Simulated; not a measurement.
The gradient vanishes at this geometry of [ZrCl3]+ (point group Cs).

```xyz
4

Zr     0.4882     0.5877     0.3247
Cl     2.3279    -0.3606    -0.5980
Cl    -1.2427    -0.8522     1.2251
Cl    -1.5732     0.6251    -0.9518
```
Charge +1, spin multiplicity 3.

Q: A frequency calculation with PBE0/def2-TZVP with def2 ECPs, unrestricted as run follows. What does it show?

A: Minimum. Vibrational wavenumbers (cm⁻¹): 49, 71, 184, 276, 369, 459. At this level the state lies 77.0 kcal/mol above the end found at multiplicity 1. At this point <S²> = 2.01. Spin–orbit coupling is left out, which matters for heavy atoms.
